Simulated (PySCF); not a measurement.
Intended: C₂H₃O (SMILES [CH-]1CO1), charge -1, singlet, at a GFN2-xTB geometry, DF-MP2/def2-SVP run with PySCF.

The PySCF input:
```python
from pyscf import gto, scf, mp

mol = gto.Mole()
mol.atom = '''
    C     0.12758253    0.83909514   -0.40587053
    O     0.01305692   -0.00449006    0.83668314
    C     0.01266963   -0.63253186   -0.40519283
    H    -0.93552180    1.24899715   -0.58229583
    H    -0.91341079   -1.19766682   -0.63989719
    H     0.90296421   -1.25478943   -0.60489199
'''
mol.basis = 'def2-svp'
mol.charge = -1
mol.verbose = 3
mol.build()

mf = scf.RHF(mol)
mf = mf.density_fit(auxbasis='def2-universal-jkfit')
mf.kernel()

pt = mp.MP2(mf, frozen=[1, 2, 3])
pt.kernel()
print('E(MP2) = %.10f' % pt.e_tot)
```

The log (banner, timings and long lists left out):

```
converged SCF energy = -152.064180335077
E(DFRMP2) = -152.464482778846  E_corr = -0.400302443768815
E(SCS-DFRMP2) = -152.456877158048  E_corr = -0.392696822971482
E(MP2) = -152.4644827788
```

Question: What went wrong, and how is it mended?

Answer: The frozen orbitals were listed from 1, but PySCF counts from 0. The run ends without an error, but with the wrong result: -152.46448 Eh against -152.52541 Eh for the correct input (38.23 kcal/mol). Signs: MP2 correlation energy -0.4003 Eh in place of -0.4612 Eh. Mend: frozen=3.
```diff
-pt = mp.MP2(mf, frozen=[1, 2, 3])
+pt = mp.MP2(mf, frozen=3)
 pt.kernel()
```
